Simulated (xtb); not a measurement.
xtb input (GFN2-xTB):

```bash
xtb mol.xyz --gfn 2 --sp --chrg -1 --uhf 1
```
mol.xyz:
```
4

Au     0.03646428    -0.03590575     0.02555565
Cl    -0.32712188     1.73879753    -1.54756107
O     -0.06694322    -2.19972517     2.06138289
C      0.53598991    -1.52086713     1.29976310
```

Output:

```
-----------------------------------------------------------
     |                   =====================                   |
     |                           x T B                           |
     |                   =====================                   |
     |                         S. Grimme                         |
     |          Mulliken Center for Theoretical Chemistry        |
     |                    University of Bonn                     |
      -----------------------------------------------------------

   xtb is free software: you can redistribute it and/or modify it under
   the terms of the GNU Lesser General Public License as published by
   the Free Software Foundation, either version 3 of the License, or
   (at your option) any later version.

   xtb is distributed in the hope that it will be useful,
   but WITHOUT ANY WARRANTY; without even the implied warranty of
   MERCHANTABILITY or FITNESS FOR A PARTICULAR PURPOSE.  See the
   GNU Lesser General Public License for more details.

   Cite this work as:
   * C. Bannwarth, E. Caldeweyher, S. Ehlert, A. Hansen, P. Pracht,
     J. Seibert, S. Spicher, S. Grimme, WIREs Comput. Mol. Sci., 2020, 11,
     e01493. DOI: 10.1002/wcms.1493

   for GFN2-xTB:
   * C. Bannwarth, S. Ehlert and S. Grimme., J. Chem. Theory Comput., 2019,
     15, 1652-1671. DOI: 10.1021/acs.jctc.8b01176
   for GFN1-xTB:
   * S. Grimme, C. Bannwarth, P. Shushkov, J. Chem. Theory Comput., 2017,
     13, 1989-2009. DOI: 10.1021/acs.jctc.7b00118
   for GFN0-xTB:
   * P. Pracht, E. Caldeweyher, S. Ehlert, S. Grimme, ChemRxiv, 2019, preprint.
     DOI: 10.26434/chemrxiv.8326202.v1
   for GFN-FF:
   * S. Spicher and S. Grimme, Angew. Chem. Int. Ed., 2020, 59, 15665-15673.
     DOI: 10.1002/anie.202004239

   for ALPB and GBSA implicit solvation:
   * S. Ehlert, M. Stahn, S. Spicher, S. Grimme, J. Chem. Theory Comput.,
     2021, 17, 4250-4261. DOI: 10.1021/acs.jctc.1c00471

   for ddCOSMO and CPCM-X implicit solvation:
   * M. Stahn, S. Ehlert, S. Grimme, J. Phys. Chem. A,
     2023, XX, XXXX-XXXX. DOI: 10.1021/acs.jpca.3c04382

   for DFT-D4:
   * E. Caldeweyher, C. Bannwarth and S. Grimme, J. Chem. Phys., 2017,
     147, 034112. DOI: 10.1063/1.4993215
   * E. Caldeweyher, S. Ehlert, A. Hansen, H. Neugebauer, S. Spicher,
     C. Bannwarth and S. Grimme, J. Chem. Phys., 2019, 150, 154122.
     DOI: 10.1063/1.5090222
   * E. Caldeweyher, J.-M. Mewes, S. Ehlert and S. Grimme, Phys. Chem. Chem. Phys.
     2020, 22, 8499-8512. DOI: 10.1039/D0CP00502A

   for sTDA-xTB:
   * S. Grimme and C. Bannwarth, J. Chem. Phys., 2016, 145, 054103.
     DOI: 10.1063/1.4959605

   in the mass-spec context:
   * V. Asgeirsson, C. Bauer and S. Grimme, Chem. Sci., 2017, 8, 4879.
[...]
             Fermi-level           -0.1080170 Eh           -2.9393 eV

 SCC (total)                   0 d,  0 h,  0 min,  0.003 sec
 SCC setup                      ...        0 min,  0.000 sec (  2.288%)
 Dispersion                     ...        0 min,  0.000 sec (  0.690%)
 classical contributions        ...        0 min,  0.000 sec (  0.530%)
 integral evaluation            ...        0 min,  0.000 sec ( 16.819%)
 iterations                     ...        0 min,  0.001 sec ( 54.881%)
 molecular gradient             ...        0 min,  0.001 sec ( 21.990%)
 printout                       ...        0 min,  0.000 sec (  2.453%)

         :::::::::::::::::::::::::::::::::::::::::::::::::::::
         ::                     SUMMARY                     ::
         :::::::::::::::::::::::::::::::::::::::::::::::::::::
         :: total energy             -14.803037835023 Eh    ::
         :: gradient norm              0.074504926413 Eh/a0 ::
         :: HOMO-LUMO gap              0.550610947850 eV    ::
         ::.................................................::
         :: SCC energy               -14.853364554957 Eh    ::
         :: -> isotropic ES            0.130642406170 Eh    ::
         :: -> anisotropic ES          0.002229963200 Eh    ::
         :: -> anisotropic XC          0.000408892800 Eh    ::
         :: -> dispersion             -0.002678688614 Eh    ::
         :: repulsion energy           0.050326719934 Eh    ::
         :: add. restraining           0.000000000000 Eh    ::
         :: total charge              -1.000000000000 e     ::
         :::::::::::::::::::::::::::::::::::::::::::::::::::::

           -------------------------------------------------
          |                Property Printout                |
           -------------------------------------------------

    * Orbital Energies and Occupations

         #    Occupation            Energy/Eh            Energy/eV
      -------------------------------------------------------------
         1        2.0000           -0.8518054             -23.1788
       ...           ...                  ...                  ...
         3        2.0000           -0.4157347             -11.3127
         4        2.0000           -0.3529323              -9.6038
         5        2.0000           -0.3515599              -9.5664
         6        2.0000           -0.2931141              -7.9760
         7        2.0000           -0.2450952              -6.6694
         8        2.0000           -0.2368711              -6.4456
         9        2.0000           -0.2347450              -6.3877
        10        2.0000           -0.2247518              -6.1158
        11        2.0000           -0.2247232              -6.1150
        12        2.0000           -0.2158667              -5.8740
Note: The following floating-point exceptions are signalling: IEEE_UNDERFLOW_FLAG IEEE_DENORMAL
normal termination of xtb
        13        2.0000           -0.2157023              -5.8696
        14        2.0000           -0.2080696              -5.6619
        15        1.0000           -0.0814110              -2.2153 (HOMO)
        16        0.0000           -0.0611764              -1.6647 (LUMO)
        17                          0.1193692               3.2482
        18                          0.1633928               4.4461
        19                          0.1701656               4.6304
        20                          0.2575571               7.0085
        21                          0.2575571               7.0085
        22                          0.2587258               7.0403
        23                          0.2587310               7.0404
        24                          0.2828163               7.6958
        25                          0.7425546              20.2059
        26                          0.8580030              23.3474
      -------------------------------------------------------------
                  HL-Gap            0.0202346 Eh            0.5506 eV
             Fermi-level           -0.1080170 Eh           -2.9393 eV

     #   Z          covCN         q      C6AA      α(0)
     1  79 Au       1.806     0.096   287.019    32.454
     2  17 Cl       0.844    -0.677   122.327    16.920
     3   8 O        0.858    -0.362    20.928     6.134
     4   6 C        1.816    -0.058    32.752     9.247

 Mol. C6AA /au·bohr⁶  :       1453.458430
 Mol. C8AA /au·bohr⁸  :      83570.247325
 Mol. α(0) /au        :         64.754266

Wiberg/Mayer (AO) data.
largest (>0.10) Wiberg bond orders for each atom

 ---------------------------------------------------------------------------
     #   Z sym  total        # sym  WBO       # sym  WBO       # sym  WBO
 ---------------------------------------------------------------------------
     1  79 Au   1.446 --     4 C    0.864     2 Cl   0.502
     2  17 Cl   0.566 --     1 Au   0.502
     3   8 O    2.196 --     4 C    2.117
     4   6 C    3.045 --     3 O    2.117     1 Au   0.864
 ---------------------------------------------------------------------------

Topologies differ in total number of bonds
Writing topology from bond orders to xtbtopo.mol

molecular dipole:
                 x           y           z       tot (Debye)
 q only:        0.412      -0.561       0.433
   full:        0.222      -0.487       0.405       1.705
molecular quadrupole (traceless):
                xx          xy          yy          xz          yz          zz
 q only:       12.505       2.029      -8.059      -1.783      19.150      -4.446
  q+dip:       12.512       2.718      -8.244      -2.276      19.821      -4.268
   full:       12.405       2.924      -8.286      -2.181      20.958      -4.119

           -------------------------------------------------
          | TOTAL ENERGY              -14.803037835023 Eh   |
          | GRADIENT NORM               0.074504926413 Eh/α |
          | HOMO-LUMO GAP               0.550610947850 eV   |
           -------------------------------------------------

------------------------------------------------------------------------
------------------------------------------------------------------------
 total:
 SCF:
```
